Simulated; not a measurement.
Species: AlNOH$_{6}$, charge 0, singlet. AlNOH6 (SMILES N.[OH][AlH2]).
B3LYP-D3(BJ)/def2-TZVP minimum from the program:
```xyz
9

Al    -0.4443    -0.2259     0.5379
H      0.2179    -1.0461     1.7349
H     -1.9527    -0.5637     0.1448
O      0.1121     1.4030     0.2727
H     -0.1185     2.1555     0.8157
N      0.6146    -0.8643    -1.1012
H      1.0486    -0.0045    -1.4328
H      0.0365    -1.2441    -1.8438
H      1.3450    -1.5350    -0.8852
```
Charge 0, spin multiplicity 1.

Quantity: atomisation energy (electronic, to ground-state atoms), in kcal/mol. Open shells are spin-unrestricted; no spin-orbit coupling. CBS(X,Y): correlation extrapolated as X^-3, Hartree-Fock from the larger set. A bracket is a step between two methods taken in the basis named. The functionals are non-relativistic, so their misses hold any scalar relativity. Double hybrids freeze cores in their MP2 part. '+ core + X2C': CCSD(T) terms for core correlation (cc-pwCVTZ, 1s frozen past Ne) and scalar relativity (cc-pVTZ-DK). For partners of very few electrons the exact lower level stands in for a higher one.

CCSD(T)/CBS(cc-pV(T+d)Z,cc-pV(Q+d)Z) + [CCSDT(Q) - CCSD(T)]/cc-pV(D+d)Z + core + X2C gives 693.7 kcal/mol.

Question: How far off this value is PBE/def2-TZVPD, in which direction, and which of these levels come nearer: r2SCAN/def2-TZVPD, B3LYP/def2-TZVPD, PBE0/def2-TZVPD, wB97M-V/def2-TZVPD, B2PLYP/def2-TZVPD, CCSD(T)/CBS(cc-pV(T+d)Z,cc-pV(Q+d)Z) + core + X2C?

Answer: PBE gives 685.7 kcal/mol, 8.0 kcal/mol below it. Differences of the others: r2SCAN/def2-TZVPD -9.2; B3LYP/def2-TZVPD -9.3; PBE0/def2-TZVPD -19.1; wB97M-V/def2-TZVPD -3.3; B2PLYP/def2-TZVPD -14.6; CCSD(T)/CBS(cc-pV(T+d)Z,cc-pV(Q+d)Z) + core + X2C -0.6 kcal/mol. Nearer than PBE: wB97M-V/def2-TZVPD, CCSD(T)/CBS(cc-pV(T+d)Z,cc-pV(Q+d)Z) + core + X2C.
